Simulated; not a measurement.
Pb4+, configuration [Xe] 4f14 5d8 6p2 (not the ground configuration). Calculated with a radial shooting solver on a logarithmic mesh with Libxc functionals: Dirac Kohn-Sham, PBEsol, spin-unpolarised, spherical densities, point nucleus; open shells are shared between the two j in proportion to 2j + 1.

Normalised radial functions P(r) = r R(r) (large component), r in bohr:

r,4f7/2,6p3/2
0.0009677,0.0000,0.0007
0.001127,0.0000,0.0009
0.001311,0.0000,0.0012
0.001515,0.0000,0.0015
0.001763,0.0000,0.0020
0.002053,0.0000,0.0027
0.00239,0.0000,0.0036
0.002782,0.0000,0.0047
0.003239,0.0000,0.0061
0.00377,0.0000,0.0080
0.004389,0.0000,0.0105
0.00511,0.0000,0.0136
0.005948,0.0000,0.0175
0.00687,0.0000,0.0221
0.007997,0.0001,0.0282
0.00931,0.0001,0.0356
0.01084,0.0002,0.0445
0.01262,0.0004,0.0551
0.01469,0.0006,0.0672
0.0171,0.0011,0.0806
0.01991,0.0019,0.0947
0.02318,0.0033,0.1087
0.02698,0.0057,0.1210
0.03141,0.0095,0.1295
0.03628,0.0154,0.1318
0.04223,0.0253,0.1252
0.04916,0.0408,0.1066
0.05723,0.0647,0.0739
0.06663,0.1006,0.0272
0.07757,0.1530,-0.0308
0.0903,0.2270,-0.0927
0.1051,0.3275,-0.1473
0.1224,0.4582,-0.1802
0.1425,0.6197,-0.1773
0.1645,0.7967,-0.1334
0.1915,0.9983,-0.0452
0.223,1.1966,0.0701
0.2596,1.3675,0.1825
0.3022,1.4848,0.2547
0.3518,1.5271,0.2547
0.4096,1.4840,0.1695
0.4768,1.3598,0.0135
0.5551,1.1718,-0.1728
0.6462,0.9462,-0.3329
0.7523,0.7127,-0.4125
0.8688,0.5082,-0.3814
1.011,0.3279,-0.2319
1.177,0.1929,0.0091
1.371,0.1024,0.2880
1.596,0.0484,0.5423
1.858,0.0200,0.7172
2.163,0.0071,0.7802
2.518,0.0021,0.7281
2.931,0.0005,0.5882
3.412,0.0001,0.4105
3.941,0.0000,0.2535
4.588,0.0000,0.1291
5.341,0.0000,0.0540
6.218,0.0000,0.0181
7.238,0.0000,0.0047
8.426,0.0000,0.0009

4f7/2: eigenvalue -185.07 eV, 0 radial nodes, <r> = 0.456 bohr, 90 % of the charge inside 0.724 bohr. 6p3/2: eigenvalue -38.734 eV, 4 radial nodes at r = 0.0717, 0.204, 0.482, 1.17 bohr, <r> = 2.36 bohr, 90 % of the charge inside 3.35 bohr.

The run behind this needed 0.2 s (wall time) on one thread (processor not recorded).
